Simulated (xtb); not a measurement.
C2H4N3 (SMILES c1n[nH]c[nH+]1), charge +1, singlet, at a GFN2-xTB geometry.

Here is a job for xtb.
```
$ xtb mol.xyz --gfn 0 --chrg 1 --alpb water --json

# file mol.xyz
9

C     -0.72438958    -0.87288884    -0.09129060
N      0.55762667    -1.03705194    -0.15259445
N      1.09045631     0.16973986    -0.01179850
C      0.15167649     1.09037013     0.13747465
N     -1.01674140     0.44847481     0.09012567
H     -1.44403652    -1.66418423    -0.17208821
H      2.10037297     0.28380633    -0.02835101
H      0.29970022     2.14638776     0.27058309
H     -1.93914925     0.86096327     0.17262278
```

Task: What does this run give for the partial charges in atom order, HOMO-LUMO gap, total energy?

Result: 
```yaml
partial_charges_in_atom_order: C1 0.80, N2 -0.34, N3 -0.61, C4 0.66, N5 -1.09, H6 0.12, H7 0.61, H8 0.17, H9 0.68
HOMO-LUMO gap: 5.07 eV
total_energy: -13.636448 Ha
```
